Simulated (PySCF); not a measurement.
Isomers of C5H10O2, one GFN2-xTB conformer each. Single-point energies are computed at CAM-B3LYP/def2-SVPD (PySCF, gas phase, no added dispersion term), electronic only.

**Question.** Rank them by CAM-B3LYP/def2-SVPD energy, lowest first (kJ/mol).
A. `[CH3:1][O:2][CH2:3][CH2:4][CH2:5][CH:6]=[O:7]` with C1–O2–C3–C4 178°, O2–C3–C4–C5 -61°, C3–C4–C5–C6 -73°, C4–C5–C6–O7 -3°
B. `[CH3:1][O:2][CH2:3][O:4][CH:5]1[CH2:6][CH2:7]1` with C1–O2–C3–O4 -67°, O2–C3–O4–C5 -68°, C3–O4–C5–C6 -87°
C. `[CH3:1][CH2:2][CH2:3][CH2:4][C:5](=[O:6])[OH:7]` with C1–C2–C3–C4 179°, C2–C3–C4–C5 -178°, C3–C4–C5–O6 4°, C4–C5–O7–H -179°
D. `[CH3:1][CH:2]([CH3:3])[CH2:4][C:5](=[O:6])[OH:7]` with C1–C2–C4–C5 71°, C2–C4–C5–O6 17°, C4–C5–O7–H -178°
E. `[CH3:1][O:2][C:3](=[O:4])[CH:5]([CH3:6])[CH3:7]` with C1–O2–C3–O4 -1°, O2–C3–C5–C6 152°
F. `[CH3:1][C:2]([CH3:3])([CH3:4])[C:5](=[O:6])[OH:7]` with C2–C5–O7–H 180°

**Answer.** D (0.0), F (0.4), C (2.6), E (41.5), A (151.3), B (233.9).

As drawn, the lowest has a C=O bond, an O–H bond and a C(=O)–O unit, which the highest lacks; the highest has a three-membered ring, which the lowest lacks. Neighbours about 10 kJ/mol apart or less (CC(C)CC(=O)O and CC(C)(C)C(=O)O; CC(C)(C)C(=O)O and CCCCC(=O)O) can change places with a better method, another conformer or zero-point energy. GFN2-xTB itself gives, in the same order: 3.7, 0.0, 10.8, 19.0, 138.7, 146.5. GFN2-xTB puts CC(C)(C)C(=O)O lowest instead; measured from each level's own lowest isomer, the values differ by up to 87.4 kJ/mol (COCOC1CC1: 146.5 against 233.9).

**Question.** Which frontier levels, dipoles and rotational constants go with these structures?

**Answer.** 
| SMILES | HOMO (eV, CAM-B3LYP/def2-SVPD) | LUMO (eV) | dipole (D) | A, B, C (MHz) |
| --- | --- | --- | --- | --- |
| CC(C)CC(=O)O | -9.68 | 1.02 | 1.53 | 4973, 1527, 1374 |
| CC(C)(C)C(=O)O | -9.47 | 0.95 | 1.86 | 3348, 2394, 2010 |
| CCCCC(=O)O | -9.67 | 1.05 | 1.71 | 8018, 1063, 960.9 |
| COC(=O)C(C)C | -9.46 | 1.19 | 1.87 | 4798, 1761, 1521 |
| COCCCC=O | -8.83 | 0.54 | 1.70 | 4875, 1399, 1308 |
| COCOC1CC1 | -8.97 | 1.44 | 0.20 | 7018, 1398, 1339 |

Cost: 6 timed runs behind this (TDDFT CAM-B3LYP/def2-SVPD; inputs of 17 atoms) needed 54 s to 2.2 min of wall time each (median 66 s), on one thread of Intel Xeon Platinum 8259CL (where recorded). Some hosts were shared with other jobs, which can slow a run.
